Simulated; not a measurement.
All-electron atom: the iridium ion Ir2+ in [Kr] 4d10 4f14 5s2 5p5 5d7 6p1 (not the ground configuration).

Method: non-relativistic Kohn-Sham, BLYP, spin-polarised, spherical densities, point nucleus; open shells are filled with parallel spins first (spin-orbit coupling, left out, can overturn this in heavy ions); relativity is left out, which matters for an element this heavy; computed with a radial shooting solver on a logarithmic mesh with Libxc functionals.

Energy parts (eV):
| part | energy |
|---|---|
| total | -457363.16 |
| kinetic | 457267.01 |
| electron-nucleus | -1087327.09 |
| Hartree | 181610.16 |
| exchange-correlation | -8913.24 |

Orbitals (lengths in bohr, moments of r in powers of bohr; r(max) is where P^2 peaks):
orbital,occ.,eigenvalue (eV),r(max),<r>
1s up,1,-69300.52,0.01305,0.01967
1s down,1,-69300.39,0.01305,0.01967
2s up,1,-11519.60,0.07100,0.08293
2s down,1,-11519.29,0.07100,0.08293
2p up,3,-11063.91,0.05508,0.07010
2p down,3,-11063.62,0.05508,0.07010
3s up,1,-2690.499,0.1944,0.2098
3s down,1,-2690.332,0.1944,0.2098
3p up,3,-2476.987,0.1830,0.2001
3p down,3,-2476.799,0.1830,0.2001
3d up,5,-2078.558,0.1440,0.1750
3d down,5,-2078.303,0.1440,0.1750
4s up,1,-577.4258,0.4351,0.4645
4s down,1,-577.0726,0.4352,0.4644
4p up,3,-486.4695,0.4349,0.4697
4p down,3,-486.0913,0.4350,0.4696
4d up,5,-319.7615,0.4289,0.4809
4d down,5,-319.3189,0.4289,0.4806
4f up,7,-98.4681,0.3891,0.5214
4f down,7,-97.8469,0.3889,0.5191
5s up,1,-103.2426,0.9767,1.070
5s down,1,-100.4413,0.9732,1.068
5p up,3,-75.0043,1.039,1.163
5p down,2,-72.1058,1.036,1.163
5d up,5,-31.2162,1.251,1.517
5d down,2,-28.4813,1.254,1.542
6p up,1,-15.7922,2.798,3.147
6p down,0,-14.7299,2.856,3.232

The highest occupied level is 6p up at -15.792 eV. The spin density at the nucleus is -2.196 e/bohr^3 (1s -0.326, 2s -0.171, 3s -0.060, 4s 0.297, 5s -1.936). The electron density at the nucleus is 3.273e+05 e/bohr^3. The density falls to 0.001 e/bohr^3 at r = 4.16 bohr.

The run behind this took 0.32 s of wall time on one thread (processor not recorded).
